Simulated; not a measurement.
NO₂, doublet, at a GFN2-xTB geometry.

Here is a job for the program.
Input:
```yaml
crystal:
  periodic: [false, false, false]
  atoms:
    - {symbol: N, position_ang: [0.02634660, -0.00099173, 0.29394606]}
    - {symbol: O, position_ang: [0.01046225, 1.10203615, -0.12685565]}
    - {symbol: O, position_ang: [-0.03351552, -1.10116839, -0.13034716]}
basis:
  gaussian:
    orbitals: aug-cc-pVDZ
hamiltonian:
  xc: b3lyp
magnetization: {spin_polarized: true, initial_magnetization: 1}
```

**Question.** What does this run give for the <S^2>, total energy, number of basis functions?

**Answer.** 
- <S^2>: 0.753
- total energy: -205.1111 Eh
- number of basis functions: 69
